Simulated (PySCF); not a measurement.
In(Cl)(OH)2(OH2) (ClH₄InO₃), SMILES O.[OH][In]([OH])[Cl] (of its parts, which are bonded in the computed structure), neutral, multiplicity 1.

Geometry optimised at PBE0-D3(BJ)/def2-SVP. A frequency run showed that this geometry is not a minimum. The structure was generated by enumeration; whether it is a known compound was not checked. The def2 effective core potentials stand for the cores of In; spin–orbit coupling is left out. One conformer was computed; it need not be the lowest.

Two levels are set side by side: PBE/def2-TZVP (PySCF) and PBE0/def2-TZVP (PySCF). Same geometry, gas phase. Differences are taken from unrounded values.

| quantity | PBE0 | PBE | PBE minus PBE0 |
|---|---|---|---|
| orbital gap (eV) | 6.83 | 4.23 | -2.60 |
| highest occupied level (eV) | -8.59 | -6.88 | 1.71 |
| lowest empty level (eV) | -1.76 | -2.65 | -0.90 |
| dipole moment (D) | 1.41 | 1.54 | 0.14 |
| mean polarisability (bohr³) | 59.1 | 63.4 | 4.3 |

PBE's occupied levels lie high since its potential decays too fast outside the molecule; exact exchange lowers them and widens the gap. Loosely held outer electrons make PBE densities more polarisable. Differences between two approximate levels are no errors against the true value.

Rough cost on one machine, each run with all the roots and properties that it gave: PBE0 against PBE within a factor of 2.
